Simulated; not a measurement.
The numbers below are computed, except where a source is named.
Valence configurations of Pa II (all share [Rn]). Code: a radial shooting solver on a logarithmic mesh with Libxc functionals. Model: Dirac Kohn-Sham, PBEsol, spin-unpolarised, spherical densities, finite nucleus; open shells fill j = l - 1/2 first; Fermi nuclear charge, rms radius 5.6995 fm. Energies are relative to 5f2 7s2; eigenvalues in eV.

valence,E (eV),e(5f5/2),e(6d3/2),e(7p1/2),e(7s1/2)
5f2 7s2,0.000,-9.717,-,-,-9.759
5f1.5 6d0.5 7s2,0.602,-11.211,-9.514,-,-10.028
5f2 6d1 7s1,0.890,-8.338,-8.071,-,-9.078
5f1 6d1 7s2,1.709,-12.785,-10.041,-,-10.283
5f2 6d2,2.003,-7.050,-7.184,-,-
5f1 6d2 7s1,2.102,-11.259,-9.047,-,-9.585
5f2 7s1 7p1,3.334,-10.612,-,-6.924,-10.274
5f0.5 6d1.5 7s2,3.357,-14.424,-10.567,-,-10.523
5f0.5 6d1 7s2 7p0.5,5.286,-15.686,-11.428,-7.385,-11.126
5f2 7p2,6.702,-11.477,-,-7.352,-

NIST lists [Rn] 5f2 7s2 as the ground configuration; this level of theory agrees among the configurations tried. The energies are those of spherical spin-averaged densities, not of single terms.

Time and hardware: 10 timed runs behind this took 0.19 to 0.21 s of wall time each (median 0.2 s), on one thread of Arm Neoverse V2. The hosts were shared with other jobs.
